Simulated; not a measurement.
Zn2+, 28 electrons, occupied as [Ar] 3d8 4p2 (not the ground configuration). Calculated with a radial shooting solver on a logarithmic mesh with Libxc functionals: Dirac Kohn-Sham, PBE, spin-unpolarised, spherical densities, finite nucleus; open shells fill j = l - 1/2 first; Fermi nuclear charge, rms radius 3.9283 fm.

Unscreened Slater integrals over Kohn-Sham orbitals (cm^-1). Large and small components are both included. Empty in this configuration: 4p3/2.

integral          value
F0(4p1/2,4p1/2)   83690
F0(4p1/2,3d5/2)  107660
G3(4p1/2,3d5/2)  7980.5
F0(4p1/2,3d3/2)  107710
G1(4p1/2,3d3/2)  9021.0
F0(4p1/2,3p3/2)  108740
G2(4p1/2,3p3/2)  5980.6
F0(4p1/2,4p3/2)   83228
G2(4p1/2,4p3/2)   44134
F0(3d5/2,3d5/2)  257130
F2(3d5/2,3d5/2)  120450
F4(3d5/2,3d5/2)   75229
F0(3d5/2,3d3/2)  257830
F2(3d5/2,3d3/2)  120760
G2(3d5/2,3d3/2)  120610
G4(3d5/2,3d3/2)   75332
F0(3d5/2,3p3/2)  268310
F2(3d5/2,3p3/2)  127680
G1(3d5/2,3p3/2)  156670
G3(3d5/2,3p3/2)   95853
F0(3d5/2,4p3/2)  106570
F2(3d5/2,4p3/2)   23230
G1(3d5/2,4p3/2)  8798.9
G3(3d5/2,4p3/2)  7745.0
F0(3d3/2,3d3/2)  258530
F2(3d3/2,3d3/2)  121070
F0(3d3/2,3p3/2)  269050
F2(3d3/2,3p3/2)  128000
G1(3d3/2,3p3/2)  156900
G3(3d3/2,3p3/2)   96012
F0(3d3/2,4p3/2)  106630
F2(3d3/2,4p3/2)   23108
G1(3d3/2,4p3/2)  8701.1
G3(3d3/2,4p3/2)  7672.5
F0(3p3/2,3p3/2)  282620
F2(3p3/2,3p3/2)  141430
F0(3p3/2,4p3/2)  107630
F2(3p3/2,4p3/2)   20538
G0(3p3/2,4p3/2)  5161.6
G2(3p3/2,4p3/2)  5941.5
F0(4p3/2,4p3/2)   82775
F2(4p3/2,4p3/2)   43925

Run time: the run behind this needed 0.1 s on one thread (processor not recorded).
